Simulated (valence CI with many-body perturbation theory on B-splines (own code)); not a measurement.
**Og LXXXVI: what the settings do**

Calculated by configuration interaction combined with many-body perturbation theory (CI+MBPT): five valence electrons over a frozen Dirac-Fock core [Ar] 3d10, a basis of 6 s, 6 p, 5 d, 3 f, 1 g functions for each j, with the one-electron correlation potential Σ1 (screened to all orders), the two-electron term Σ2, the three-electron term Σ3, Breit, model QED; selected single and double excitations, second order for the rest, scaled by the run's own slope (own B-spline code, finite nucleus).

The last digits are not significant, and no measured levels were compared; by estimate large intervals hold to a few tenths of a per cent, small ones and those within an open d or f shell to about a per cent. Among the levels kept, up to 490 cm⁻¹ of a level comes from second order outside the variational space, and about a tenth of that is noise between levels of different J, which matters for small intervals. The start configuration was taken from a lighter ion of the sequence.

The reference run has the lowest level (4s^2 4p1/2^2 4p3/2) J=3/2 and an ionisation energy of 7580.13 eV. Its largest variational space holds 10000 state functions.

Levels are named by their leading jj configuration (3d3/2^4 stands for four electrons in 3d with j = 3/2), which in mixed levels can hold well under half, so a name can repeat and another be missing. Letters in brackets count levels of one name in rising energy.

Changed runs:
A. shift of the energy in Σ1 (hartree) 0 → -135
B. orbitals per symmetry with explicit Σ2 and valence Breit (the others get mean screening factors) 5 → 1
C. cutoff of virtual states (hartree) 27848 → 54000
D. logarithmic knot step 0.27 → 1.1 (bad on purpose)

Excitation energies of the reference run in cm⁻¹, and shifts in cm⁻¹:

```csv
Level,Reference,A,B,C,D
(4s^2 4p1/2^2 4d3/2) J=3/2,2611180,+798,-24,+14,+1563
(4s^2 4p1/2^2 4d5/2) J=5/2,4504980,-56,-16,+16,+1801
(4s^2 4p1/2^2 4f5/2) J=5/2,7252510,+154,-120,+17,+1116
(4s^2 4p1/2^2 4f7/2) J=7/2,7870270,-135,-38,+17,+1118
(4s^2 4p1/2 4p3/2^2) J=3/2,10479200,-1604,+340,+80,+3729
(4s^2 4p1/2 4p3/2^2) J=5/2,10550200,-1602,+274,+79,+3705
(4s^2 4p1/2 4p3/2^2) J=1/2,10660500,-1607,+389,+80,+3714
(4s 4p1/2^2 4p3/2^2) J=5/2,12298200,-852,+187,+35,-27180
(4s 4p1/2^2 4p3/2^2) J=1/2,12534300,-857,+277,+36,-26371
(4s 4p1/2^2 4p3/2^2) J=3/2,12545000,-854,+206,+39,-25043
(4s^2 4p1/2 4p3/2 4d3/2) J=5/2 [a],13064100,-804,+244,+93,+5190
(4s^2 4p1/2 4p3/2 4d3/2) J=3/2 [a],13082200,-806,+264,+93,+4912
Ionisation energy (eV),7580.13,-0.67,+0.09,+0.0018,+0.19
```

Time and hardware: 5 timed runs behind this took 45 to 61 s of wall time each (median 57 s), on one thread of Arm Neoverse N1. The hosts were shared with other jobs, which can slow a run.
